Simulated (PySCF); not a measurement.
An unknown shows these calculated signals:

¹H NMR (500 MHz, computed): δ 8.44 (d, 2H), 6.91 (d, 2H), 4.70 (s, 3H), 3.85 (s, 2H), 2.40 (s, 3H).

¹³C{¹H} NMR (computed): δ 142.8 (CH), 139.9 (C), 115.6 (CH), 57.5 (CH2), 36.7 (CH3).

PySCF 2.14 calculation with structure optimised with PBE0-D3(BJ)/def2-SVP and NMR shieldings at KT3/pcSseg-1/GIAO; relativity neglected, a single conformation, rapidly exchanging positions averaged, no solvent.

Chemical shifts δ = σref − σ; TMS for ¹H (σ = 31.32 ppm) and ¹³C (σ = 182.31 ppm), all at this level.

Q: Which of these does the molecule contain: a tert-butyl group, a heteroaromatic ring, a ketone, an N-methyl group, a C≡C triple bond, a Si–H bond?

A: 
- A tert-butyl group: no.
- A heteroaromatic ring: yes.
- A ketone: no.
- An N-methyl group: yes (δC 36.7; δH 2.40 (s)).
- A C≡C triple bond: no.
- A Si–H bond: yes (δH 4.70 (s)).

The data belong to `[SiH3]N(C)CC1=CC=NC=C1`, C7H12N2Si; they needn't prove each group on their own.

Carbon signals by region: 3 in the sp2 and nitrile region (100–160 ppm), 1 at 50–100 ppm, 1 below 50 ppm.

Shifts are as computed, not scaled to solution data. Of 1313 compounds with measured shifts, 239 miss one by over three times the rms of a fit or turn the order of signals round; such compounds aren't used in these exercises. No couplings were computed; multiplicities are counted from neighbouring protons, with m where these are inequivalent, close in shift, in a saturated or five-membered ring or joined by F or P, and br s for small geminal =CH2 splittings.

Time and hardware: a run of the KT3/pcSseg-1 NMR shielding calculation behind this (22 atoms in its input) took 75 s of wall time on one thread of Arm Neoverse V1, with a peak memory of 1.3 GiB. The host was shared, so the time is rough.
